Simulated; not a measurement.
All-electron atom: neutral zirconium in [Kr] 4d1.75 5s2 5p0.25 (fractional occupations, a model configuration).

All-electron calculation, Dirac Kohn-Sham, PBE, spin-unpolarised, spherical densities, finite nucleus; open shells fill j = l - 1/2 first; Fermi nuclear charge, rms radius 4.2694 fm. Program: a radial shooting solver on a logarithmic mesh with Libxc functionals.

Energy parts (eV):
total: -97931.018
kinetic: 101202.270
electron-nucleus: -236303.291
Hartree: 40273.281
exchange-correlation: -3103.278

Orbitals (lengths in bohr, moments of r in powers of bohr; <r^-3> diverges for s and p1/2):
orbital	occ.	eigenvalue (eV)	<r^-3>	<1/r>	<r>	<r^4>
1s1/2	2	-17817.63	-	41.26	0.03707	8.872e-06
2s1/2	2	-2469.159	-	9.341	0.1623	0.001672
2p1/2	2	-2260.325	-	9.315	0.1387	0.001121
2p3/2	4	-2174.469	2035	8.912	0.1430	0.001242
3s1/2	2	-405.4388	-	3.161	0.4583	0.09052
3p1/2	2	-327.6969	-	3.055	0.4549	0.09611
3p3/2	4	-314.0287	327.8	2.959	0.4654	0.1049
3d3/2	4	-176.9974	46.45	2.755	0.4505	0.1197
3d5/2	6	-174.5006	44.48	2.730	0.4540	0.1232
4s1/2	2	-55.3450	-	1.120	1.212	4.232
4p1/2	2	-34.4920	-	0.9978	1.345	6.941
4p3/2	4	-32.7110	42.81	0.9713	1.376	7.617
5s1/2	2	-4.7816	-	0.3485	3.671	378.9
4d3/2	1.75	-4.2944	2.600	0.6137	2.222	84.29
4d5/2	0	-4.1598	2.464	0.6066	2.249	88.82
5p1/2	0.25	-1.7720	-	0.2575	4.944	1408
5p3/2	0	-1.6668	2.525	0.2507	5.072	1561

The highest occupied level is 5p1/2 at -1.772 eV. The configuration is held as typed, so some empty levels lie below it. The density falls to 0.001 e/bohr^3 at r = 5.14 bohr.

The calculation behind this took 0.11 s (wall time) on one thread (processor not recorded).
